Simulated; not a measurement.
The praseodymium ion Pr51+, 8 electrons, occupied as [He] 2s1.75 2p4 3p0.25 (fractional occupations, a model configuration).

Method: scalar-relativistic Kohn-Sham, RPBE, spin-polarised, spherical densities, finite nucleus; open shells are filled with parallel spins first (spin-orbit coupling, left out, can overturn this in heavy ions); Fermi nuclear charge, rms radius 4.8919 fm; computed with a radial shooting solver on a logarithmic mesh with Libxc functionals.

Energy parts (eV):
total: -162453.11
kinetic: 176065.16
electron-nucleus: -347411.95
Hartree: 11204.56
exchange-correlation: -2310.87

Orbitals (lengths in bohr, moments of r in powers of bohr; r(max) is where P^2 peaks; r(90%) holds 90 % of the orbital's charge):
orbital  occ.  eigenvalue (eV)      <r^2>  r(90%)      <r>   r(max)
1s up       1        -46181.36  0.0007862  0.0434  0.02405  0.01540
1s down     1        -46153.65  0.0007853  0.0433  0.02404  0.01540
2s up       1        -10622.36    0.01171   0.153  0.09982  0.08564
2s down  0.75        -10573.23    0.01176   0.154  0.10000  0.08573
2p up       3        -9999.633   0.009178   0.141  0.08703  0.06854
2p down     1        -9942.572   0.009224   0.141  0.08723  0.06865
3s up       0        -4461.905    0.06299   0.341   0.2353   0.2249
3s down     0        -4444.589    0.06297   0.341   0.2352   0.2250
3p up    0.25        -4272.971    0.05912   0.334   0.2264   0.2151
3p down     0        -4254.667    0.05916   0.334   0.2264   0.2154
3d up       0        -4104.780    0.04424   0.297   0.1963   0.1673
3d down     0        -4083.936    0.04446   0.298   0.1969   0.1683

The highest occupied level is 3p up at -4273.0 eV. The configuration is held as typed, so some empty levels lie below it. Summed over all electrons, <r^2> = 0.07364 bohr^2, which gives a Langevin (diamagnetic) susceptibility term of -0.0583 x 10^-6 cm^3/mol. Spin moment in Bohr magnetons: 2.5. The electron density at the nucleus is 4.2e+05 e/bohr^3 (large components only).

Run time: the calculation behind this took 0.14 s of wall time on one thread (processor not recorded).
